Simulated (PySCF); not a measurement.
Precursor series Zn OH-N(CH3)2. All species are isolated molecules in the gas phase. One relaxed conformer stands for each flexible species; it need not be the lowest.

The HOMO–LUMO gap from two functionals at the same geometries (BP86-D3(BJ)/def2-SVP), both in PySCF: PBE-D3(BJ)/def2-TZVP and B3LYP-D3(BJ)/def2-TZVP. B3LYP has the VWN-RPA correlation part, as in Gaussian. 

```tsv
species	B3LYP-D3(BJ)/def2-TZVP (eV)
0 of 2 OH replaced by N(CH3)2 ([Zn(OH)2])	6.63
1 of 2 OH replaced by N(CH3)2 ([Zn(OH)(N(CH3)2)])	4.68
2 of 2 OH replaced by N(CH3)2 ([Zn(N(CH3)2)2])	5.00
```

### Question
What does PBE-D3(BJ)/def2-TZVP give for each?

### Answer

- 0 of 2 OH replaced by N(CH3)2 ([Zn(OH)2]): 4.71
- 1 of 2 OH replaced by N(CH3)2 ([Zn(OH)(N(CH3)2)]): 3.10
- 2 of 2 OH replaced by N(CH3)2 ([Zn(N(CH3)2)2]): 3.41
Over these rows, drawn at random from the members with no instability flagged (it was tested for open shells, ions and some series alone), PBE minus B3LYP-D3(BJ): mean -1.70 eV, from -1.92 eV to -1.57 eV.
